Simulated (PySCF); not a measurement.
## Unknown compound

Molecular formula: C6H11NO2. Simulated spectra:

1H NMR (400 MHz, computed): δ 4.16 (m, 1H), 2.20 (m, 2H), 1.99 (m, 2H), 1.90 (m, 2H), 1.72 (m, 1H), 1.25 (m, 2H), 1.23 (m, 1H).

13C{1H} NMR (computed): δ 85.1 (CH), 36.1 (CH2, 2C), 28.6 (CH2), 28.1 (CH2, 2C).

Theoretical values (PySCF 2.14): coordinates at the GFN2-xTB level, GIAO PBE0/pcSseg-1 shieldings. Relativity neglected, one conformer, one averaged value for each set of equivalent atoms, in vacuum.

Scale: 1H (σ = 31.72 ppm), 13C (σ = 186.93 ppm) vs TMS (reference shieldings calculated alike).

**Question.** What is the structure?

**Answer.** 
1. The formula gives 2 degrees of unsaturation (1 ring in the answer).
2. 4 carbon signals for 6 carbons: some carbons are equivalent by symmetry or fast rotation.
3. Carbon types of the structure: 1 × CH, 5 × CH2, which accounts for all hydrogens.
4. δC 85.1: sp3 CH bonded to N; deshielded by the electronegative neighbour.
5. δC 36.1, 28.6, 28.1: sp3 CH2 in a ring; saturated and bonded to C and H only.
6. δH 4.16: hydrogen on an sp3 CH bonded to N; its carbon carries N, hence the downfield position.
7. δH 2.20, 1.99, 1.90, 1.72, 1.25, 1.23: hydrogen on an sp3 CH2 in a ring.

These data were computed for `O=[N+]([O-])C1CCCCC1`.

This is the structure that produced the data.

Shifts are as computed. Against solution values, carbons near 30 ppm lie about +3 ppm off and those near 130 ppm about +5 ppm. Of 1211 compounds with measured shifts, 218 miss one by over three times the rms of a fit or turn the order of signals round; such compounds aren't used in these exercises. Multiplicities follow the n + 1 count of equivalent neighbours, as no J values were calculated; m marks all less simple cases, F and P coupling included.

Cost: the PBE0/pcSseg-1 NMR shielding run behind this (20 atoms in its input) took 33 s of wall time on one thread (processor not recorded).
